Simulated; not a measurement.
Results of a calculation; reference values are marked as such.
Pa21+, configuration [Xe] 4f14 5d2.

Code: a radial shooting solver on a logarithmic mesh with Libxc functionals. Model: Dirac Kohn-Sham, PBE, spin-unpolarised, spherical densities, finite nucleus; open shells fill j = l - 1/2 first; Fermi nuclear charge, rms radius 5.6995 fm.

Energy parts (eV):
part                       energy
total                  -738230.85
kinetic                 898580.20
electron-nucleus      -1866845.30
Hartree                 242301.52
exchange-correlation    -12267.27

Orbitals (lengths in bohr, moments of r in powers of bohr; r(max) is where P^2 peaks):
orbital  occ.  eigenvalue (eV)       <r^4>      <r^2>    r(max)
1s1/2       2        -113106.0   2.080e-07  0.0002703  0.008290
2s1/2       2        -21424.44  0.00002837   0.003987   0.04938
2p1/2       2        -20688.86  0.00001625   0.002751   0.03532
2p3/2       4        -17063.21  0.00003014   0.003916   0.04412
3s1/2       2        -5734.483    0.001008    0.02576    0.1392
3p1/2       2        -5396.116   0.0008547    0.02314    0.1289
3p3/2       4        -4562.107    0.001341    0.02927    0.1464
3d3/2       4        -4017.539   0.0008504    0.02198    0.1127
3d5/2       6        -3847.108   0.0009680    0.02361    0.1173
4s1/2       2        -1788.102     0.02034     0.1192    0.3097
4p1/2       2        -1635.112     0.02069     0.1189    0.3056
4p3/2       4        -1417.169     0.03102     0.1460    0.3394
4d3/2       4        -1170.901     0.03239     0.1452    0.3271
4d5/2       6        -1130.399     0.03619     0.1538    0.3369
4f5/2       6        -807.0362     0.03732     0.1459    0.2866
4f7/2       8        -796.4298     0.03930     0.1500    0.2908
5s1/2       2        -720.7106      0.3124     0.4776    0.6344
5p1/2       2        -658.8076      0.3566     0.5077    0.6497
5p3/2       4        -599.8942      0.4973     0.6015    0.7117
5d3/2       2        -503.8773      0.6623     0.6873    0.7508
5d5/2       0        -493.5417      0.7191     0.7170    0.7685

The highest occupied level is 5d3/2 at -503.88 eV. For comparison, the ionisation energy in NIST's Atomic Spectra Database is 518 eV (theoretical). In exact Kohn-Sham theory the highest level is minus the ionisation energy, but local and semilocal functionals leave it too shallow, through self-interaction and a potential that decays too fast; potentials with the right tail come closer. The density falls to 0.001 e/bohr^3 at r = 1.71 bohr.

Beside tabulated values, note that spin-unpolarised runs miss the spin-polarisation part of the exchange energy of open shells.

Cost: the run behind this took 0.16 s of wall time on one thread (processor not recorded).
